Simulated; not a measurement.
`[F][GaH][ZnH]` + `OC(F)F` → `FC(F)[O][ZnH]` + `[F][GaH2]`  (cleavage of the Zn–Ga bond)

Program: an electronic-structure code. Geometries: PBE0-D4/def2-TZVP. ΔE: electronic, gas phase. CCSD(T)/CBS adds triple-zeta CCSD(T) − MP2 to the extrapolated MP2 energy (def2 sets, frozen cores). For Ga outer-core shells are correlated without core-valence functions, which leaves a few kJ/mol of doubt a bond. Scalar relativity is left out up to krypton. Each species was taken in one conformer, which may not be the lowest.

`[F][GaH][ZnH]`:

```xyz
5

F     1.344    1.593    0.716
Ga    0.416    0.083    0.830
Zn   -0.803   -0.405   -1.238
H     0.617   -0.567    2.253
H    -1.573   -0.703   -2.561
```

`OC(F)F`:

```xyz
6

O     0.041    0.023    1.088
C     0.005   -0.249   -0.230
F     1.028    0.351   -0.887
F    -1.128    0.226   -0.802
H    -0.009    0.979    1.210
H     0.062   -1.328   -0.379
```

`FC(F)[O][ZnH]`:

Cartesian coordinates in Å:
```
F -1.102 -1.180 0.415
C -0.041 -0.448 0.893
F -0.609 0.730 1.324
O 0.860 -0.236 -0.040
Zn 0.395 0.678 -1.536
H 0.355 -0.968 1.771
H 0.142 1.423 -2.827
```

`[F][GaH2]`:

Z-matrix (Å, degrees):
```
Ga
F 1 1.759
H 1 1.555 2 113.8
H 1 1.555 2 113.8 3 -180.0
```

| species | MP2/CBS(def2) energy (Eh) |
| --- | --- |
| `[F][GaH][ZnH]` | -3803.34945 |
| `OC(F)F` | -313.97787 |
| `FC(F)[O][ZnH]` | -2092.40384 |
| `[F][GaH2]` | -2024.93648 |

Task: Work out ΔE.

Result: ΔE = (-2092.40384) + (-2024.93648) − (-3803.34945) − (-313.97787) = -0.01300 Eh = -8.2 kcal/mol. CCSD(T)/CBS gives -6.8 kcal/mol.

Largest T1 diagnostic among the species: 0.016.

From r2SCAN to r2SCAN0 (25 % exact exchange), in def2-TZVPP and without D4, ΔE moves by +1.0 kcal/mol. In def2-TZVPP, CCSD(T) changes the Hartree–Fock value by −0.8 kcal/mol (the triples alone add −0.2 kcal/mol) and MP2 changes it by −2.1 kcal/mol. Leaving LDA and LC-ωPBE aside and taking each functional with its dispersion term where it has one, the values, not all of them listed here, spread over 4.3 kcal/mol, from B97M-V to PBE-D4. LDA lies −1.5 kcal/mol from PBE without D4.

Wall times of runs on species here (4 to 7 atoms): PBE-D4/def2-TZVPP single point (4 runs), 1.4 to 3.4 s each on 2 to 4 threads; LC-wPBE/def2-TZVPP single point (3 runs), 1.9 to 3.2 s each on 2 to 4 threads; PBE0-D4/def2-TZVPP single point (4 runs), 1.4 to 4.7 s each on 2 to 4 threads; CCSD(T)/def2-TZVPP single point (2 runs), 6.5 to 18 s each on 2 threads; PBE0-D4/def2-TZVP relaxation (4 runs), 9.5 to 49 s each on 2 to 4 threads; PBE0-D4/def2-TZVP vibrational analysis (4 runs), 27 s to 2.5 min each on 2 to 4 threads. They ran on Arm Neoverse N1 or Arm Neoverse V2 (where recorded). Some hosts were shared, and the program was a development build.
